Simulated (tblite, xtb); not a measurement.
C6H13O3, doublet, at a GFN2-xTB geometry. Base run: GFN1-xTB in xtb.

xtb was given this input:
```
$ xtb mol.xyz --gfn 1 --uhf 1 --json

# file mol.xyz
22

C      3.95458458     0.54005173    -0.81426712
O      3.29792334    -0.57265350    -0.38070668
C      1.89713087    -0.51733289    -0.42104482
C      1.34177247     0.39623132     0.69245898
O     -0.03291691     0.64742175     0.57505320
C     -0.86611075    -0.41172288     0.99382332
C     -2.31785136     0.00564987     0.78912803
O     -2.69696075    -0.29665777    -0.53153265
C     -3.98335874     0.16411432    -0.85195788
H      5.02065834     0.43022957    -0.80922714
H      3.46792314     1.18958572    -1.52169950
H      1.54282694    -0.13816912    -1.38924016
H      1.55389367    -1.54621178    -0.28827200
H      1.58253291    -0.03664954     1.67449105
H      1.83172198     1.37115222     0.60795202
H     -0.68199352    -0.63029977     2.05681713
H     -0.68348550    -1.31910175     0.40591165
H     -2.40591963     1.08491275     0.97854974
H     -2.96680410    -0.53149007     1.49921393
H     -4.04986877     1.25548999    -0.76307065
H     -4.17069644    -0.12835266    -1.88287971
H     -4.74215675    -0.28792824    -0.19990064
```

Programs used: tblite, xtb; a row that names a program was run with it.

The base run was repeated with changes; each row names its change, and settings that it needs were set with it.

```
change                                                     ΔE vs base (kcal/mol)  dipole (D)  G_solv (kcal/mol)  SCF cycles
---------------------------------------------------------  ---------------------  ----------  -----------------  ----------
base                                                                       0.000        2.50                  -           9
alpb = benzene                                                             -9.41        2.62              -9.50           9
program = tblite; method = gfn1; option = (--etemp, 2000)                  0.000           -                  -           -
acc = 0.0001                                                               0.000        2.50                  -          15
gbsa = acetonitrile                                                        -9.32        2.73              -9.95           9
gbsa = thf                                                                -10.42        2.69             -10.84           9
etemp = 3000                                                              -0.021        2.53                  -           9
acc = 30                                                                   0.000        2.50                  -           7
```

ALPB and GBSA are two models with their own fitted parameters for each solvent, which aren't always the measured dielectric constant.
